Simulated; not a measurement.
All-electron atom: Pu I in [Hg] 5f7 6p5 7s2 (not the ground configuration).

Calculated with a radial shooting solver on a logarithmic mesh with Libxc functionals: Dirac Kohn-Sham, PBEsol, spin-unpolarised, spherical densities, finite nucleus; open shells fill j = l - 1/2 first; Fermi nuclear charge, rms radius 5.8948 fm.

Energy parts (eV):
| part | energy |
|---|---|
| total | -807141.78 |
| kinetic | 998428.47 |
| electron-nucleus | -2092824.19 |
| Hartree | 300614.90 |
| exchange-correlation | -13360.97 |

Orbitals (lengths in bohr, moments of r in powers of bohr; <r^-3> diverges for s and p1/2):
1s1/2: occ. 2; eigenvalue (eV) -121829.0; <r^4> 1.752e-07; <r^2> 0.0002467; <1/r> 127.2
2s1/2: occ. 2; eigenvalue (eV) -22939.20; <r^4> 0.00002349; <r^2> 0.003619; <1/r> 32.33
2p1/2: occ. 2; eigenvalue (eV) -22164.83; <r^4> 0.00001331; <r^2> 0.002478; <1/r> 32.34
2p3/2: occ. 4; eigenvalue (eV) -17906.12; <r^4> 0.00002606; <r^-3> 38210; <r^2> 0.003640; <1/r> 23.36
3s1/2: occ. 2; eigenvalue (eV) -5827.620; <r^4> 0.0008345; <r^2> 0.02342; <1/r> 11.74
3p1/2: occ. 2; eigenvalue (eV) -5468.628; <r^4> 0.0007032; <r^2> 0.02097; <1/r> 11.66
3p3/2: occ. 4; eigenvalue (eV) -4481.930; <r^4> 0.001147; <r^-3> 9565; <r^2> 0.02706; <1/r> 9.285
3d3/2: occ. 4; eigenvalue (eV) -3906.790; <r^4> 0.0007214; <r^-3> 1706; <r^2> 0.02024; <1/r> 9.190
3d5/2: occ. 6; eigenvalue (eV) -3708.863; <r^4> 0.0008288; <r^-3> 1296; <r^2> 0.02186; <1/r> 8.721
4s1/2: occ. 2; eigenvalue (eV) -1499.968; <r^4> 0.01676; <r^2> 0.1081; <1/r> 5.038
4p1/2: occ. 2; eigenvalue (eV) -1335.917; <r^4> 0.01693; <r^2> 0.1074; <1/r> 4.932
4p3/2: occ. 4; eigenvalue (eV) -1075.797; <r^4> 0.02634; <r^-3> 2553; <r^2> 0.1345; <1/r> 4.115
4d3/2: occ. 4; eigenvalue (eV) -812.9222; <r^4> 0.02728; <r^-3> 429.4; <r^2> 0.1331; <1/r> 3.938
4d5/2: occ. 6; eigenvalue (eV) -765.3827; <r^4> 0.03078; <r^-3> 317.2; <r^2> 0.1416; <1/r> 3.773
4f5/2: occ. 6; eigenvalue (eV) -419.3831; <r^4> 0.03161; <r^-3> 79.38; <r^2> 0.1335; <1/r> 3.515
4f7/2: occ. 8; eigenvalue (eV) -406.7632; <r^4> 0.03351; <r^-3> 74.08; <r^2> 0.1377; <1/r> 3.453
5s1/2: occ. 2; eigenvalue (eV) -332.9163; <r^4> 0.2951; <r^2> 0.4588; <1/r> 2.251
5p1/2: occ. 2; eigenvalue (eV) -267.9473; <r^4> 0.3510; <r^2> 0.4959; <1/r> 2.141
5p3/2: occ. 4; eigenvalue (eV) -204.7558; <r^4> 0.5540; <r^-3> 616.9; <r^2> 0.6223; <1/r> 1.833
5d3/2: occ. 4; eigenvalue (eV) -109.2779; <r^4> 0.9304; <r^-3> 86.19; <r^2> 0.7835; <1/r> 1.609
5d5/2: occ. 6; eigenvalue (eV) -99.9211; <r^4> 1.069; <r^-3> 62.60; <r^2> 0.8386; <1/r> 1.545
5f5/2: occ. 6; eigenvalue (eV) -1.5941; <r^4> 29.14; <r^-3> 6.392; <r^2> 2.926; <1/r> 0.9473
5f7/2: occ. 1; eigenvalue (eV) -0.6509; <r^4> 53.88; <r^-3> 5.610; <r^2> 3.520; <1/r> 0.9042
6s1/2: occ. 2; eigenvalue (eV) -48.0442; <r^4> 7.537; <r^2> 2.281; <1/r> 0.9343
6p1/2: occ. 2; eigenvalue (eV) -29.4997; <r^4> 12.73; <r^2> 2.904; <1/r> 0.8220
6p3/2: occ. 3; eigenvalue (eV) -19.8257; <r^4> 24.20; <r^-3> 88.66; <r^2> 3.960; <1/r> 0.6891
7s1/2: occ. 2; eigenvalue (eV) -3.9701; <r^4> 568.7; <r^2> 19.04; <1/r> 0.3051

The highest occupied level is 5f7/2 at -0.651 eV. Summed over all electrons, <r^2> = 98.66 bohr^2, which gives a Langevin (diamagnetic) susceptibility term of -78.1 x 10^-6 cm^3/mol. The density falls to 0.001 e/bohr^3 at r = 5.27 bohr. The electron density at the nucleus is 7.234e+06 e/bohr^3.

Timing: the run behind this needed 0.26 s on one thread (processor not recorded).
